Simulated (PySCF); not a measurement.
All values below come from ωB97X-D3(BJ)/def2-TZVP // PBE0-D3(BJ)/def2-SVP (PySCF). All species are isolated molecules in the gas phase. One relaxed conformer stands for a flexible species; it need not be the lowest. Delta-SCF ions had no search for a lower state. Excitations are Tamm–Dancoff values on a coarser integration grid. The basis has no diffuse functions, so Rydberg states are missing or too high.

Reference species (SMILES): `C[N]([In]([N](C)C)[N](C)C)C` (neutral, multiplicity 1).

```json
{
  "S1 oscillator strength": "0.012",
  "vertical ionisation energy (Delta-SCF)": "7.64 eV",
  "S1–T1 gap (TDA)": "0.41 eV"
}
```

Changed species: `C[N](C)[In]([SH])[SH]` (2 of 3 N(CH3)2 replaced by SH; the reference has 0 of 3 N(CH3)2 replaced by SH).

### Question
Predict the effect on the S1 oscillator strength, vertical ionisation energy (Delta-SCF) and S1–T1 gap (TDA).

### Answer
the S1 oscillator strength is nearly the same; the vertical ionisation energy (Delta-SCF) rises by 0.41 eV, to 8.05 eV; the S1–T1 gap (TDA) stays essentially unchanged.
